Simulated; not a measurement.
Someone proposes this structure and relaxes it. C2H3FSi2, drawn as F[C][Si]1=[SiH]C1.

```xyz
8

F      3.2160     0.0911    -0.3798
C     -0.7787    -0.8557     0.0515
Si    -1.3151     0.8606    -0.2062
Si     0.6451     0.2407     0.3086
C      2.4477     0.5686     0.6643
H     -1.1693    -1.3249     0.9777
H     -0.7273    -1.4627    -0.8756
H     -2.3183     1.8823    -0.5405
```
Charge 0, spin multiplicity 1.

Method: PBE/def2-TZVP, restricted.

After 38 energy evaluations the energy has fallen by 108.7 kcal/mol and it rearranges, SMILES FC1=[Si]2C[Si@@H]12. Against the intended bonding: Newly counted as bonds: Si3–C5 (3.87 → 1.79 Å). The end point (C1): minimum.

Final geometry:
Bond lengths (Å): F1–C5 1.340, C2–Si3 1.848, C2–Si4 1.984, C2–H6 1.095, C2–H7 1.097, Si3–Si4 2.538, Si3–C5 1.791, Si3–H8 1.511, Si4–C5 1.837; angles (°): Si3–C2–Si4 82.9, Si3–C2–H6 114.9, Si3–C2–H7 118.6, Si4–C2–H6 112.2, Si4–C2–H7 114.7, H6–C2–H7 110.9, C2–Si3–Si4 50.9, C2–Si3–C5 92.1, C2–Si3–H8 125.0, Si4–Si3–C5 46.4, Si4–Si3–H8 132.5, C5–Si3–H8 129.0, C2–Si4–Si3 46.3, C2–Si4–C5 86.5, Si3–Si4–C5 44.9, F1–C5–Si3 134.3, F1–C5–Si4 133.1, Si3–C5–Si4 88.8.

Another start of this set ends 42.1 kcal/mol lower at this level (F[SiH2]C1=[Si]=C1; Cs). Bonds are judged by distance (1.2 times the sum of covalent radii, 1.32 for bridging hydrogen, 1.5 where pieces are held stiffly; atoms across a flat four-ring of two O, N, S or halogen bridges, and doubly bridged s-block atoms, are not joined).
